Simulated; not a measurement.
## Molecular dynamics of CH₇AlO₂

The input (input.yaml):

```yaml
crystal:
  periodic: [false, false, false]
  atoms:
    - { symbol: Al, position_ang: [-0.6742, -0.1273, -0.4317] }
    - { symbol: C, position_ang: [1.2871, 0.249, 0.6873] }
    - { symbol: O, position_ang: [-0.6203, -1.583, -1.176] }
    - { symbol: O, position_ang: [-1.3948, 1.3016, -0.7684] }
    - { symbol: H, position_ang: [0.0684, -0.1484, 1.2466] }
    - { symbol: H, position_ang: [-0.8383, -0.4344, 1.5359] }
    - { symbol: H, position_ang: [1.6283, 1.2368, 0.9873] }
    - { symbol: H, position_ang: [1.0753, 0.3016, -0.442] }
    - { symbol: H, position_ang: [2.1007, -0.4574, 0.8187] }
    - { symbol: H, position_ang: [-0.7649, -2.4417, -1.5403] }
    - { symbol: H, position_ang: [-1.8673, 2.1034, -0.9174] }
magnetization:
  spin_polarized: true
basis:
  gaussian: { orbitals: "6-31G" }
hamiltonian:
  xc: pbe0
  dispersion: d4
md:
  timestep: 0.5
  n_steps: 150
  ensemble: nve
  temperature: 1000.0
  initial_velocities: maxwell_boltzmann
  seed: 257752
```

Run as:

```bash
$ dft run input.yaml --threads 1 --pin off --max-ram 2048MiB --backend cpu --events-out ev --progress --plain --runs-dir out
```

It starts from a rough guess of a transition structure, not a stationary point.

Output, in part (step lines, the closing report, with atoms numbered from 0):

```
md step     0: t =     0.00 fs  T =  1000.0 K  F+E_penalty+E_count = -11830.11272493 eV  E_kin = 1.163340 eV  conserved = -11828.94938494 eV  (27 SCF iters)
[... lines left out ...]
Total energy: -11831.69865415 eV, -434.8069057266 hartree
Atom 0 at    -1.826929    -0.397057    -0.435977 Å, force     0.044681    -1.740771    -0.356923 eV/Å
Atom 1 at     2.738970     0.568228     0.628575 Å, force    -1.013378     0.199349     2.034718 eV/Å
Atom 2 at    -0.356861    -1.292585    -1.027033 Å, force    -3.241630    -1.954289     2.280190 eV/Å
Atom 3 at    -1.160187     1.101157    -0.774426 Å, force    -0.307511     1.970058     0.312368 eV/Å
Atom 4 at     2.789737     0.518798     1.770404 Å, force    -0.157267    -0.315688    -1.793871 eV/Å
Atom 5 at    -3.510249    -0.866098     0.122454 Å, force     2.132202     0.482433    -0.635035 eV/Å
Atom 6 at     2.915341     1.567527     0.322097 Å, force     1.091296     0.957173    -0.458404 eV/Å
Atom 7 at     1.783862     0.367432     0.217866 Å, force    -2.145774    -0.091260     0.489481 eV/Å
Atom 8 at     3.209004    -0.207776     0.099727 Å, force     2.155917    -0.774294    -0.294516 eV/Å
Atom 9 at     0.246545    -0.882510    -1.592180 Å, force     1.660074     1.201239    -1.534157 eV/Å
Atom 10 at    -0.381581     1.651351    -0.706081 Å, force    -0.218611     0.066050    -0.043851 eV/Å
Dipole moment:    -0.001908     0.266201     0.061953 e Å
```

The steps, from the saved trajectory:

| time (fs) | T (K) | potential energy less start (eV) | conserved less start (meV/atom) |
| --- | --- | --- | --- |
| 0 | 1000 | 0.000 | 0.00 |
| 2.5 | 1054 | -0.057 | 0.60 |
| 5 | 1135 | -0.152 | 0.50 |
| 7.5 | 1730 | -0.854 | -0.43 |
| 10 | 1974 | -1.129 | 0.42 |
| 12.5 | 2310 | -1.522 | 0.20 |
| 15 | 2446 | -1.683 | -0.08 |
| 17.5 | 2030 | -1.193 | 0.49 |
| 20 | 1870 | -1.007 | 0.44 |
| 22.5 | 1937 | -1.085 | 0.44 |
| 25 | 2316 | -1.530 | 0.07 |
| 27.5 | 2365 | -1.584 | 0.39 |
| 30 | 2328 | -1.541 | 0.36 |
| 32.5 | 2674 | -1.949 | -0.07 |
| 35 | 2767 | -2.052 | 0.33 |
| 37.5 | 2699 | -1.975 | 0.12 |
| 40 | 2354 | -1.570 | 0.44 |
| 42.5 | 2469 | -1.706 | 0.27 |
| 45 | 2602 | -1.860 | 0.33 |
| 47.5 | 2461 | -1.696 | 0.26 |
| 50 | 2048 | -1.213 | 0.51 |
| 52.5 | 2220 | -1.415 | 0.38 |
| 55 | 2386 | -1.612 | 0.07 |
| 57.5 | 1861 | -0.998 | 0.35 |
| 60 | 1452 | -0.519 | 0.64 |
| 62.5 | 1815 | -0.944 | 0.41 |
| 65 | 2310 | -1.522 | 0.17 |
| 67.5 | 2337 | -1.553 | 0.15 |
| 70 | 1988 | -1.143 | 0.65 |
| 72.5 | 2263 | -1.467 | 0.23 |
| 75 | 2367 | -1.586 | 0.36 |

All steps were run. The conserved energy stayed within 1.1 meV per atom of its start (net change 0.36 meV per atom), so the integration is sound. The kinetic energy rose, since the run started high on the potential surface and went downhill. It ends in pieces (AlH3O2 + CH4), so much of that is their flight and rotation, not heat. A run of 0.075 ps of so small a system gives no equilibrium averages. The orbitals were unrestricted but ended closed-shell. Limits of this set-up: no polarisation functions.

The planned step would form Al1–H6, C2–H5 and break Al1–C2, H5–H6. These pairs go: Al1–H6 2.00 → 1.83 Å, C2–H5 1.40 → 1.14 Å, Al1–C2 2.29 → 4.79 Å, H5–H6 0.99 → 6.66 Å. In the last frame they stand as after the step (other bonds may differ from the relaxed reactants and products). Also parted: Al1–H5 1.84 → 5.20 Å, Al1–H8 1.80 → 3.75 Å. It ends as AlH3O2 + CH4. Pairs count as bonded within 1.25 times the sum of covalent radii (0.12 Å more for H–H).

Last frame:

```xyz
11
Properties=species:S:1:pos:R:3
Al -1.827 -0.397 -0.436
C 2.739 0.568 0.629
O -0.357 -1.293 -1.027
O -1.160 1.101 -0.774
H 2.790 0.519 1.770
H -3.510 -0.866 0.122
H 2.915 1.567 0.322
H 1.784 0.367 0.218
H 3.209 -0.208 0.100
H 0.246 -0.882 -1.592
H -0.382 1.651 -0.706
```

Run time: 11 min on 1 thread of Arm Neoverse V1, with other jobs on the host, peak memory 0.16 GiB.
